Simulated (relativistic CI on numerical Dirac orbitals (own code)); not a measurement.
## Energy levels of Ac⁵⁵⁺

Method of calculation: Dirac-Coulomb-Breit CI, separate exchange-only KLI orbitals for each configuration, a model potential for QED, unscaled Slater integrals (own radial code, finite nucleus).

Configurations in the expansion (outside the closed core [Ar] 3d10): 4s²4p⁴, 4s4p⁵, 4s²4p³4d, 4p⁶, 4s²4p³4f, 4s4p⁴4d, 4s4p⁴4f, 4s²4p²4d4f, 4p⁵4d, 4s4p³4d², 4p⁵4f, 4p⁴4d², 4p³4d³, 4p³4d²4f. Double excitations out of closed p, d and f shells are left out; levels of such configurations are missing from the list, as are those of other unlisted configurations, and high levels can miss mixing partners.

The lowest level is 4s²4p⁴ ³P2, with 68 % of that term; Hund's rules for 4s²4p⁴ give ³P with J = 2, in agreement.

| No. | Configuration | Term | J | E (10³ cm⁻¹) | % | Lifetime (s) | jj configuration (%) |
| --- | --- | --- | --- | --- | --- | --- | --- |
| 1 | 4s²4p⁴ | ³P | 2 | 0.0 | 68 |  | 4p3/2^2 (100) |
| 2 | 4s²4p⁴ | ¹S | 0 | 106.5 | 64 | 6.26e-02 | 4p3/2^2 (100) |
| 3 | 4s²4p³4d | ³D° | 2 | 1664.5 | 32 | 3.89e-11 | 4p3/2 4d3/2 (99) |
| 4 | 4s²4p³4d | ³P° | 0 | 1695.2 | 63 | 4.61e-01 | 4p3/2 4d3/2 (99) |
| 5 | 4s²4p³4d | ³D° | 1 | 1705.4 | 33 | 1.56e-11 | 4p3/2 4d3/2 (99) |
| 6 | 4s²4p³4d | ³F° | 3 | 1709.1 | 28 | 2.21e-10 | 4p3/2 4d3/2 (98) |
| 7 | 4s²4p⁴ | ³P | 1 | 2040.7 | 100 | 5.64e-09 | 4p1/2 4p3/2^3 (100) |
| 8 | 4s²4p⁴ | ¹D | 2 | 2087.6 | 68 | 9.80e-09 | 4p1/2 4p3/2^3 (99) |
| 9 | 4s²4p³4d | ³F° | 4 | 2109.3 | 50 | 1.30e-06 | 4p3/2 4d5/2 (99) |
| 10 | 4s²4p³4d | ³D° | 2 | 2152.8 | 34 | 2.68e-12 | 4p3/2 4d5/2 (97) |
| 11 | 4s²4p³4d | ³D° | 3 | 2269.1 | 43 | 8.34e-13 | 4p3/2 4d5/2 (96) |
| 12 | 4s²4p³4d | ³D° | 1 | 2308.5 | 35 | 1.28e-12 | 4p3/2 4d5/2 (98) |
| 13 | 4s4p⁵ | ³P° | 2 | 3192.4 | 92 | 7.33e-13 | 4s 4p3/2^3 (92) |
| 14 | 4s4p⁵ | ¹P° | 1 | 3329.3 | 52 | 4.08e-13 | 4s 4p3/2^3 (85) |
| 15 | 4s²4p³4d | ³F° | 2 | 3651.8 | 44 | 5.71e-11 | 4p1/2 4p3/2^2 4d3/2 (98) |
| 16 | 4s²4p³4d | ³D° | 1 | 3652.5 | 44 | 4.01e-12 | 4p1/2 4p3/2^2 4d3/2 (97) |
| 17 | 4s²4p³4d | ⁵D° | 0 | 3658.7 | 54 | 2.05e-11 | 4p1/2 4p3/2^2 4d3/2 (98) |
| 18 | 4s²4p³4d | ³G° | 3 | 3694.2 | 33 | 1.44e-11 | 4p1/2 4p3/2^2 4d3/2 (97) |
| 19 | 4s²4p³4d | ³G° | 4 | 3736.2 | 50 | 2.85e-08 | 4p1/2 4p3/2^2 4d3/2 (99) |
| 20 | 4s²4p³4d | ³F° | 2 | 3805.6 | 67 | 3.34e-12 | 4p1/2 4p3/2^2 4d3/2 (98) |
| 21 | 4s²4p³4d | ³D° | 3 | 3895.1 | 41 | 1.74e-13 | 4p1/2 4p3/2^2 4d3/2 (96) |
| 22 | 4s²4p³4d | ³P° | 2 | 3912.2 | 33 | 1.47e-13 | 4p1/2 4p3/2^2 4d3/2 (93) |
| 23 | 4s²4p³4d | ³S° | 1 | 3929.9 | 36 | 1.25e-13 | 4p1/2 4p3/2^2 4d3/2 (91) |
| 24 | 4s²4p³4d | ³D° | 1 | 4013.5 | 45 | 1.46e-13 | 4p1/2 4p3/2^2 4d3/2 (93) |
| 25 | 4s²4p³4f | ³G | 3 | 4070.9 | 32 | 2.03e-12 | 4p3/2 4f5/2 (97) |
| 26 | 4s²4p³4d | ³D° | 3 | 4076.8 | 53 | 2.58e-11 | 4p1/2 4p3/2^2 4d5/2 (99) |
| 27 | 4s²4p³4d | ⁵D° | 4 | 4080.5 | 53 | 7.28e-09 | 4p1/2 4p3/2^2 4d5/2 (99) |
| 28 | 4s²4p³4f | ³F | 2 | 4113.5 | 39 | 1.94e-12 | 4p3/2 4f5/2 (98) |
| 29 | 4s²4p³4f | ³G | 4 | 4131.9 | 29 | 1.62e-12 | 4p3/2 4f5/2 (87) |
| 30 | 4s²4p³4f | ³D | 1 | 4138.1 | 57 | 1.86e-12 | 4p3/2 4f5/2 (98) |

Energies count from the lowest computed level; ° marks odd parity; lifetimes are radiative, by E1, M1, E2, M2, E3 decay to levels of this space only. Filled j subshells are mostly left out of the jj labels.

The mean weight of the leading LS term, summed over parents, in these 30 levels is 49 %, and that of the leading jj configuration (from the same eigenvectors) 97 %, so jj coupling describes them better and the LS labels are nominal.

At this charge energies of transitions that change n are usually good to better than 1 %, and those within a shell (Δn = 0) to a few per cent.

LS names give the leading component of a level, which can be under half, so a name can repeat, a term be missing and a line seem to break the LS rules.

The run behind this needed 3.9 s (wall time) on one thread of Arm Neoverse N1. The host was shared with other jobs, which can slow a run.
